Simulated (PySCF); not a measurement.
A hydrogen-terminated cluster with one unit changed: Si5H12, surface. All species are isolated molecules in the gas phase. One relaxed conformer stands for each flexible species; it need not be the lowest. Strings in code marks are SMILES.

Excitations are Tamm–Dancoff values on a coarser integration grid. The basis has no diffuse functions, so Rydberg states are missing or too high.

A: one H of a SiH3 unit replaced by amino (`N[SiH2][Si]([SiH3])([SiH3])[SiH3]`)
B: one H of a SiH3 unit replaced by boryl (`[SiH3][Si]([SiH3])([SiH3])[SiH2]B`)
C: one H of a SiH3 unit replaced by silyl (`[Si]([SiH3])([SiH2][SiH3])([SiH3])[SiH3]` (Si–Si–Si–Si torsion 180°))
D: one H of a SiH3 unit replaced by cyano (`N#C[SiH2][Si]([SiH3])([SiH3])[SiH3]`)

**Question.** Rank these by HOMO (lowest first), as PBE-D3(BJ)/def2-TZVP // PBE0-D3(BJ)/def2-SVP (PySCF) gives it.

**Answer.** D (-7.24 eV), C (-6.68 eV), B (-6.58 eV), A (-6.06 eV)
